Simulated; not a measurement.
Reactions of CH$_{6}$O$_{2}$Si$_{2}$, SMILES `O=C[SiH2]O[SiH3]`.

Computed with an electronic-structure code on PBE0-D4/def2-TZVP structures; ΔE is electronic, products minus reactants. CCSD(T)/CBS adds triple-zeta CCSD(T) − MP2 to the extrapolated MP2 energy (def2 sets, frozen cores). This one scheme is used for every species. DFT in def2-TZVPP. def2 core potentials past Kr. For Br, In, Se outer-core shells are correlated without core-valence functions, which leaves a few kJ/mol of doubt a bond. Scalar relativity is left out up to krypton. One conformer a species, not always the lowest.

```
                                                               reaction  PBE-D4 (eV)  CCSD/CBS(def2) (eV)  CCSD(T)/CBS(def2) (eV)
                 `O=C[SiH2]O[SiH3]` + CH₃OH → `CO[SiH2]O[SiH3]` + `C=O`        -1.14                -1.32                   -1.30
 `O=C[SiH2]O[SiH3]` + `O=C(S)[SeH]` → `O=C[Se]C(=O)S` + `[SiH3]O[SiH3]`        -0.19                 0.04                   -0.02
      `O=C[SiH2]O[SiH3]` + `CB(Cl)Cl` → `C[SiH2]C=O` + `[SiH3]OB(Cl)Cl`        -0.19                -0.07                   -0.09
                    `O=C[SiH2]O[SiH3]` + NH₃ → `N[SiH2]O[SiH3]` + `C=O`        -0.68                -0.82                   -0.79
            `O=C[SiH2]O[SiH3]` + `ClBBr` → `[SiH3]O[SiH2]Br` + `O=CBCl`        -0.22                -0.31                   -0.28
                `O=C[SiH2]O[SiH3]` + `C=N` → `C=N[SiH2]O[SiH3]` + `C=O`        -0.58                -0.67                   -0.65
        `O=C[SiH2]O[SiH3]` + `N[SiH3]` → `O=CN[SiH3]` + `[SiH3]O[SiH3]`        -0.70                -0.60                   -0.61
`O=C[SiH2]O[SiH3]` + `[CH3][InH2]` → `O=C[SiH2][CH2][InH2]` + `O[SiH3]`         0.86                 1.01                    0.97
                `O=C[SiH2]O[SiH3]` + `C#C` → `C#C[SiH2]C=O` + `O[SiH3]`         0.64                 0.84                    0.81
                    `O=C[SiH2]O[SiH3]` + H₂S → `[SiH3]O[SiH2]S` + `C=O`        -0.81                -0.83                   -0.83
```

Largest T1 diagnostic: 0.017, for `O=C[Se]C(=O)S`.

Wall times of runs on species here (3 to 13 atoms): PBE-D4/def2-TZVPP single point (26 runs), 0.2 to 3.4 s each on 2 to 4 threads, plus one NVIDIA H100 GPU for one of the runs; PBE0-D4/def2-TZVP vibrational analysis (24 runs), 2.9 s to 3.6 min each on 2 to 4 threads, plus one NVIDIA H100 GPU for one of the runs. They ran on various AMD EPYC, Arm Neoverse and Intel Xeon processors (where recorded). Some hosts and some GPUs were shared, so the times are rough. The program was a development build.
